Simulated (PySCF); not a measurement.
CuF, charge +2, singlet, geometry from GFN2-xTB of the parent state (such geometries of metal compounds can be far from the true shape) (the multiplicity is a formal guess); B3LYP/6-31G in PySCF.

The PySCF input:
```python
from pyscf import gto, scf, dft

mol = gto.M(
    atom='''
Cu   -0.00000000   -0.00000000   -0.40706850
F     0.00000000    0.00000000    1.31166518
''',
    basis='6-31g',
    charge=2,
    verbose=4,
)

mf = dft.RKS(mol)
mf.xc = 'b3lyp'
mf.kernel()
```

What the program printed (banner, timings and long lists left out):

```
PySCF version 2.14.0

[INPUT] verbose = 4
[INPUT] num. atoms = 2
[INPUT] num. electrons = 36
[INPUT] charge = 2
[INPUT] spin (= nelec alpha-beta = 2S) = 0
[INPUT] symmetry False subgroup None
[INPUT] Mole.unit = angstrom
[INPUT] Symbol           X                Y                Z      unit          X                Y                Z       unit  Magmom
[INPUT]  1 Cu     0.000000000000   0.000000000000  -0.407068500000 AA    0.000000000000   0.000000000000  -0.769247978938 Bohr   0.0
[INPUT]  2 F      0.000000000000   0.000000000000   1.311665180000 AA    0.000000000000   0.000000000000   2.478687957328 Bohr   0.0

nuclear repulsion = 80.3587278571977
number of shells = 16
number of NR pGTOs = 112
number of NR cGTOs = 36
basis = 6-31g
ecp = {}

******** <class 'pyscf.dft.rks.RKS'> ********
method = RKS
initial guess = minao
damping factor = 0
level_shift factor = 0
DIIS = <class 'pyscf.scf.diis.CDIIS'>
diis_start_cycle = 1
diis_space = 8
diis_damp = 0
SCF conv_tol = 1e-09
SCF conv_tol_grad = None
SCF max_cycles = 50
direct_scf = True
direct_scf_tol = 1e-13
XC library pyscf.dft.libxc version 7.1.2
    S. Lehtola, C. Steigemann, M. J. T. Oliveira, and M. A. L. Marques,  SoftwareX 7, 1–5 (2018)
XC functionals = b3lyp
    P. J. Stephens, F. J. Devlin, C. F. Chabalowski, and M. J. Frisch,  J. Phys. Chem. 98, 11623 (1994)
radial grids:
    Treutler-Ahlrichs [JCP 102, 346 (1995); DOI:10.1063/1.469408] (M4) radial grids

becke partition: Becke, JCP 88, 2547 (1988); DOI:10.1063/1.454033
pruning grids: <function nwchem_prune>
grids dens level: 3
symmetrized grids: False
atomic radii adjust function: <function treutler_atomic_radii_adjust>
small_rho_cutoff = 0
Set gradient conv threshold to 3.16228e-05
Initial guess from minao.
tot grids = 34904
init E= -1739.60989546136

WARN: HOMO -0.090820057228385 == LUMO -0.0908200572283748

cycle= 1 E= -1735.37602279684  delta_E= 4.23  |g|= 4.03  |ddm|= 2.28
  HOMO = -0.946374598602078  LUMO = -0.926229573138267  gap/eV = 0.54817
cycle= 2 E= -1724.85322441363  delta_E= 10.5  |g|= 6.89  |ddm|= 5.95
  HOMO = -1.54281093579127  LUMO = -1.52678550010238  gap/eV = 0.43607
cycle= 3 E= -1737.6154454023  delta_E= -12.8  |g|= 2.38  |ddm|= 5.54
  HOMO = -1.05439987278715  LUMO = -1.05173732585004  gap/eV = 0.07245
cycle= 4 E= -1737.64772594723  delta_E= -0.0323  |g|=  2.6  |ddm|= 2.48
  HOMO = -0.949198945879748  LUMO = -0.897065707532332  gap/eV = 1.41862
cycle= 5 E= -1737.87550590086  delta_E= -0.228  |g|= 2.09  |ddm|= 0.317
  HOMO = -1.03980880588146  LUMO = -1.02764361352908  gap/eV = 0.33103
cycle= 6 E= -1738.3965680312  delta_E= -0.521  |g|= 1.47  |ddm|= 0.675
  HOMO = -1.03795330206129  LUMO = -1.01252581741879  gap/eV = 0.69192
cycle= 7 E= -1738.5776566046  delta_E= -0.181  |g|= 1.22  |ddm|= 2.12
  HOMO = -1.03469099638871  LUMO = -1.00367725622586  gap/eV = 0.84393
cycle= 8 E= -1738.80967334392  delta_E= -0.232  |g|= 0.716  |ddm|= 0.469
  HOMO = -1.05520102465995  LUMO = -0.958591530005983  gap/eV = 2.62888
cycle= 9 E= -1738.86460229573  delta_E= -0.0549  |g|= 0.522  |ddm|= 0.35
  HOMO = -1.04883080387313  LUMO = -0.957007705028159  gap/eV = 2.49863
cycle= 10 E= -1738.87532671531  delta_E= -0.0107  |g|= 0.456  |ddm|= 0.169
  HOMO = -1.03413534585262  LUMO = -0.962968044131179  gap/eV = 1.93656
cycle= 11 E= -1738.90673699933  delta_E= -0.0314  |g|= 0.109  |ddm|= 0.231
  HOMO = -1.0431682837683  LUMO = -0.963220006143021  gap/eV = 2.17550
cycle= 12 E= -1738.91057699952  delta_E= -0.00384  |g|= 0.0937  |ddm|= 0.243
  HOMO = -1.04410655669056  LUMO = -0.958843607589254  gap/eV = 2.32012
cycle= 13 E= -1738.91248704129  delta_E= -0.00191  |g|= 0.0109  |ddm|= 0.101
  HOMO = -1.04623465814944  LUMO = -0.960037251456768  gap/eV = 2.34555
cycle= 14 E= -1738.91246939737  delta_E= 1.76e-05  |g|= 0.0258  |ddm|= 0.0446
  HOMO = -1.04562782127553  LUMO = -0.960291776308471  gap/eV = 2.32211
cycle= 15 E= -1738.91257256272  delta_E= -0.000103  |g|= 0.0083  |ddm|= 0.0111
  HOMO = -1.04549485414429  LUMO = -0.960511680077487  gap/eV = 2.31251
cycle= 16 E= -1738.91258468571  delta_E= -1.21e-05  |g|= 0.000473  |ddm|= 0.00654
  HOMO = -1.04548403975717  LUMO = -0.960527224236083  gap/eV = 2.31179
cycle= 17 E= -1738.91258472515  delta_E= -3.94e-08  |g|= 1.8e-05  |ddm|= 0.000392
  HOMO = -1.0454849992519  LUMO = -0.960527081896401  gap/eV = 2.31182
cycle= 18 E= -1738.91258472521  delta_E= -5.93e-11  |g|= 3.43e-07  |ddm|= 1.54e-05
  HOMO = -1.04548508530128  LUMO = -0.960527169227239  gap/eV = 2.31182
Extra cycle  E= -1738.91258472521  delta_E= -2.05e-12  |g|= 5.43e-07  |ddm|= 1.18e-06
converged SCF energy = -1738.91258472521
```
